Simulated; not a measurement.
Program: an electronic-structure code.

Input file:

```yaml
crystal:
  periodic: [false, false, false]
  atoms:
    - { symbol: C, position_ang: [-0.912166, 1.992427, -0.485772] }
    - { symbol: C, position_ang: [-0.383368, 0.800564, -0.581378] }
    - { symbol: C, position_ang: [0.150748, -0.394651, -0.624494] }
    - { symbol: Si, position_ang: [0.666474, -1.37441, 0.894275] }
    - { symbol: Cl, position_ang: [0.43835, -1.197361, -2.158919] }
    - { symbol: H, position_ang: [-0.286597, 2.89181, -0.487279] }
    - { symbol: H, position_ang: [-1.996503, 2.127366, -0.407039] }
    - { symbol: H, position_ang: [-0.072032, -2.670831, 0.916087] }
    - { symbol: H, position_ang: [0.347012, -0.574608, 2.111715] }
    - { symbol: H, position_ang: [2.131182, -1.651507, 0.825705] }
basis:
  gaussian: { orbitals: def2-SVP }
hamiltonian:
  xc: pbe0
  dispersion: d4
neb:
  order_check: false
  images: 7
  f_tol: 0.2
  max_iterations: 8
  final_atoms:
    - { symbol: C, position_ang: [-1.1849502, 1.82718329, -0.54434851] }
    - { symbol: C, position_ang: [-0.34931981, 0.82209689, -0.57324281] }
    - { symbol: C, position_ang: [0.47182382, -0.19824777, -0.55457349] }
    - { symbol: Si, position_ang: [0.64616841, -1.38764875, 0.89014466] }
    - { symbol: Cl, position_ang: [1.50640553, -0.54562006, -1.92924782] }
    - { symbol: H, position_ang: [-0.87798146, 2.80931796, -0.16832183] }
    - { symbol: H, position_ang: [-2.21512188, 1.71835064, -0.90092254] }
    - { symbol: H, position_ang: [-0.27795756, -0.95899375, 1.97920851] }
    - { symbol: H, position_ang: [2.05869737, -1.37083953, 1.37077929] }
    - { symbol: H, position_ang: [0.30533577, -2.76679993, 0.43342553] }
  initial_path:
    images:
      - { positions_ang: [[-0.912166, 1.992427, -0.485772], [-0.383368, 0.800564, -0.581378], [0.150748, -0.394651, -0.624494], [0.666474, -1.37441, 0.894275], [0.43835, -1.197361, -2.158919], [-0.286597, 2.89181, -0.487279], [-1.996503, 2.127366, -0.407039], [-0.072032, -2.670831, 0.916087], [0.347012, -0.574608, 2.111715], [2.131182, -1.651507, 0.825705]] }
      - { positions_ang: [[-0.83443096, 1.99172879, -0.49874348], [-0.38501695, 0.79075051, -0.57072381], [0.07224229, -0.42294363, -0.60826], [0.66293257, -1.35705099, 0.89979461], [0.2030242, -1.22624399, -2.13330327], [-0.25842669, 2.84585566, -0.68347712], [-1.83287517, 2.21067768, -0.26937204], [0.4704678, -2.37380601, 0.852606], [0.27226519, -1.1162699, 1.8564265], [1.71291773, -1.39389912, 1.15795361]] }
      - { positions_ang: [[-0.75669592, 1.99103059, -0.51171497], [-0.3866659, 0.78093702, -0.56006961], [-0.00626342, -0.45123626, -0.592026], [0.65939114, -1.33969198, 0.90531422], [-0.03230161, -1.25512697, -2.10768754], [-0.23025639, 2.79990132, -0.87967525], [-1.66924734, 2.29398936, -0.13170507], [1.0129676, -2.07678102, 0.789125], [0.19751837, -1.6579318, 1.601138], [1.29465346, -1.13629124, 1.49020222]] }
      - { positions_ang: [[-0.67896089, 1.99033238, -0.52468645], [-0.38831485, 0.77112353, -0.54941542], [-0.08476912, -0.4795289, -0.575792], [0.6558497, -1.32233296, 0.91083383], [-0.26762741, -1.28400996, -2.0820718], [-0.20208608, 2.75394698, -1.07587337], [-1.50561951, 2.37730103, 0.00596189], [1.5554674, -1.77975603, 0.72564401], [0.12277156, -2.19959371, 1.3458495], [0.8763892, -0.87868336, 1.82245083]] }
      - { positions_ang: [[-0.60122585, 1.98963418, -0.53765794], [-0.3899638, 0.76131004, -0.53876122], [-0.16327483, -0.50782153, -0.559558], [0.65230827, -1.30497395, 0.91635344], [-0.50295322, -1.31289295, -2.05645607], [-0.17391578, 2.70799264, -1.2720715], [-1.34199167, 2.46061271, 0.14362885], [2.0979672, -1.48273105, 0.66216301], [0.04802475, -2.74125561, 1.090561], [0.45812493, -0.62107548, 2.15469944]] }
      - { positions_ang: [[-0.74715694, 1.94902146, -0.53933058], [-0.3798028, 0.77650675, -0.54738162], [-0.00450017, -0.43042809, -0.55831187], [0.65077331, -1.32564265, 0.90980125], [-0.00061353, -1.12107473, -2.02465401], [-0.3499322, 2.73332397, -0.99613408], [-1.56027423, 2.27504719, -0.117509], [1.50398601, -1.35179672, 0.99142438], [0.5506929, -2.39865159, 1.16061557], [0.41992764, -1.15750659, 1.72438096]] }
      - { positions_ang: [[-0.89308802, 1.90840873, -0.54100322], [-0.36964181, 0.79170346, -0.55600202], [0.1542745, -0.35303465, -0.55706575], [0.64923834, -1.34631135, 0.90324905], [0.50172616, -0.9292565, -1.99285194], [-0.52594862, 2.7586553, -0.72019666], [-1.77855678, 2.08948167, -0.37864684], [0.91000482, -1.2208624, 1.32068576], [1.05336106, -2.05604757, 1.23067014], [0.38173035, -1.6939377, 1.29406248]] }
      - { positions_ang: [[-1.03901911, 1.86779601, -0.54267586], [-0.35948081, 0.80690018, -0.56462241], [0.31304916, -0.27564121, -0.55581962], [0.64770338, -1.36698005, 0.89669686], [1.00406585, -0.73743828, -1.96104988], [-0.70196504, 2.78398663, -0.44425925], [-1.99683933, 1.90391616, -0.63978469], [0.31602363, -1.08992807, 1.64994713], [1.55602922, -1.71344355, 1.30072471], [0.34353306, -2.23036881, 0.863744]] }
      - { positions_ang: [[-1.1849502, 1.82718329, -0.54434851], [-0.34931981, 0.82209689, -0.57324281], [0.47182382, -0.19824777, -0.55457349], [0.64616841, -1.38764875, 0.89014466], [1.50640553, -0.54562006, -1.92924782], [-0.87798146, 2.80931796, -0.16832183], [-2.21512188, 1.71835064, -0.90092254], [-0.27795756, -0.95899375, 1.97920851], [2.05869737, -1.37083953, 1.37077929], [0.30533577, -2.76679993, 0.43342553]] }
  n_images: 5
```

Launched with:

```bash
$ dft run input.yaml --threads 2 --pin off --max-ram 3072MiB --backend cpu --events-out ev --progress --plain --runs-dir out
```

Q: What does the program answer?

A: The input was rejected before any iteration.

```
Error: YAML parse error: error: line 46 column 3: unknown field `n_images`, expected one of images, spring, climbing, order_check, relax_end_points, f_tol, exx_force_gate, max_iterations, max_displacement, density_extrapolation, optimiser, initial_path, freeze_fraction, magnetization_jump, magnetization_bend, levels_near_fermi, parallel_images, constraints, final_atoms
  --> <input>:46:3
   |
44 |       - { positions_ang: [[-1.03901911, 1.86779601, -0.54267586], […
45 |       - { positions_ang: [[-1.1849502, 1.82718329, -0.54434851], [-…
46 |   n_images: 5
   |   ^ unknown field `n_images`, expected one of images, spring, climbing, order_check, relax_end_points, f_tol, exx_force_gate, max_iterations, max_displacement, density_extrapolation, optimiser, initial_path, freeze_fraction, magnetization_jump, magnetization_bend, levels_near_fermi, parallel_images, constraints, final_atoms
```

Time and hardware: the PBE0-D4/def2-SVP path search behind this (10 atoms in its input) lasted 0.02 s of wall time on 2 threads of AMD EPYC 9R45 (Zen 5). The host was shared, and the program was a development build.
